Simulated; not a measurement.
Ac2+, configuration [Rn] 7s1 (the NIST ground configuration).

Method: scalar-relativistic Kohn-Sham, TASK exchange with Perdew-Wang LDA correlation, spin-polarised, spherical densities, finite nucleus; open shells are filled with parallel spins first (spin-orbit coupling, left out, can overturn this in heavy ions); meta-GGA in the generalised Kohn-Sham scheme; Fermi nuclear charge, rms radius 5.6697 fm; computed with a radial shooting solver on a logarithmic mesh with Libxc functionals.

Energy parts (hartree):
| part | energy |
|---|---|
| total | -25691.6896 |
| kinetic | 29791.7939 |
| electron-nucleus | -64631.1898 |
| Hartree | 9589.1046 |
| exchange-correlation | -441.3983 |

Orbitals (lengths in bohr, moments of r in powers of bohr; <r^-3> diverges for s and p1/2; r(90%) holds 90 % of the orbital's charge):
1s up: occ. 1; eigenvalue (hartree) -3937.313; r(90%) 0.0265; <r^2> 0.0002875
1s down: occ. 1; eigenvalue (hartree) -3937.312; r(90%) 0.0265; <r^2> 0.0002875
2s up: occ. 1; eigenvalue (hartree) -728.9615; r(90%) 0.0940; <r^2> 0.004315
2s down: occ. 1; eigenvalue (hartree) -728.9613; r(90%) 0.0940; <r^2> 0.004315
2p up: occ. 3; eigenvalue (hartree) -612.5808; r(90%) 0.0910; <r^2> 0.003795; <r^-3> 41290
2p down: occ. 3; eigenvalue (hartree) -612.5807; r(90%) 0.0910; <r^2> 0.003795; <r^-3> 41290
3s up: occ. 1; eigenvalue (hartree) -182.8025; r(90%) 0.228; <r^2> 0.02765
3s down: occ. 1; eigenvalue (hartree) -182.8023; r(90%) 0.228; <r^2> 0.02765
3p up: occ. 3; eigenvalue (hartree) -150.1133; r(90%) 0.238; <r^2> 0.02930; <r^-3> 9910
3p down: occ. 3; eigenvalue (hartree) -150.1131; r(90%) 0.238; <r^2> 0.02930; <r^-3> 9910
3d up: occ. 5; eigenvalue (hartree) -120.1166; r(90%) 0.223; <r^2> 0.02436; <r^-3> 1130
3d down: occ. 5; eigenvalue (hartree) -120.1163; r(90%) 0.223; <r^2> 0.02436; <r^-3> 1130
4s up: occ. 1; eigenvalue (hartree) -46.16288; r(90%) 0.484; <r^2> 0.1290
4s down: occ. 1; eigenvalue (hartree) -46.16235; r(90%) 0.484; <r^2> 0.1290
4p up: occ. 3; eigenvalue (hartree) -35.42110; r(90%) 0.524; <r^2> 0.1494; <r^-3> 2564
4p down: occ. 3; eigenvalue (hartree) -35.42052; r(90%) 0.524; <r^2> 0.1494; <r^-3> 2564
4d up: occ. 5; eigenvalue (hartree) -24.03977; r(90%) 0.559; <r^2> 0.1642; <r^-3> 264.7
4d down: occ. 5; eigenvalue (hartree) -24.03914; r(90%) 0.559; <r^2> 0.1642; <r^-3> 264.7
4f up: occ. 7; eigenvalue (hartree) -11.76979; r(90%) 0.590; <r^2> 0.1689; <r^-3> 57.69
4f down: occ. 7; eigenvalue (hartree) -11.76920; r(90%) 0.590; <r^2> 0.1689; <r^-3> 57.69
5s up: occ. 1; eigenvalue (hartree) -10.44656; r(90%) 1.01; <r^2> 0.5739
5s down: occ. 1; eigenvalue (hartree) -10.44531; r(90%) 1.01; <r^2> 0.5739
5p up: occ. 3; eigenvalue (hartree) -7.17171; r(90%) 1.15; <r^2> 0.7309; <r^-3> 577.7
5p down: occ. 3; eigenvalue (hartree) -7.17018; r(90%) 1.15; <r^2> 0.7307; <r^-3> 577.9
5d up: occ. 5; eigenvalue (hartree) -3.57256; r(90%) 1.41; <r^2> 1.054; <r^-3> 47.35
5d down: occ. 5; eigenvalue (hartree) -3.57060; r(90%) 1.41; <r^2> 1.054; <r^-3> 47.37
6s up: occ. 1; eigenvalue (hartree) -2.09733; r(90%) 2.29; <r^2> 2.888
6s down: occ. 1; eigenvalue (hartree) -2.09492; r(90%) 2.28; <r^2> 2.870
6p up: occ. 3; eigenvalue (hartree) -1.29125; r(90%) 2.83; <r^2> 4.323; <r^-3> 95.95
6p down: occ. 3; eigenvalue (hartree) -1.28400; r(90%) 2.75; <r^2> 4.130; <r^-3> 98.42
7s up: occ. 1; eigenvalue (hartree) -0.54732; r(90%) 5.28; <r^2> 15.52

The highest occupied level is 7s up at -14.893 eV. Summed over all electrons, <r^2> = 68.37 bohr^2, which gives a Langevin (diamagnetic) susceptibility term of -54.2 x 10^-6 cm^3/mol. For comparison, the ionisation energy in NIST's Atomic Spectra Database is 17.44 eV (semi-empirical). In exact Kohn-Sham theory the highest level is minus the ionisation energy, but local and semilocal functionals leave it too shallow, through self-interaction and a potential that decays too fast; potentials with the right tail come closer. The electron density at the nucleus is 5.338e+06 e/bohr^3 (large components only). The density falls to 0.001 e/bohr^3 at r = 4.57 bohr.

The run behind this needed 0.32 s of wall time on one thread of Arm Neoverse V2. The host was shared with other jobs.
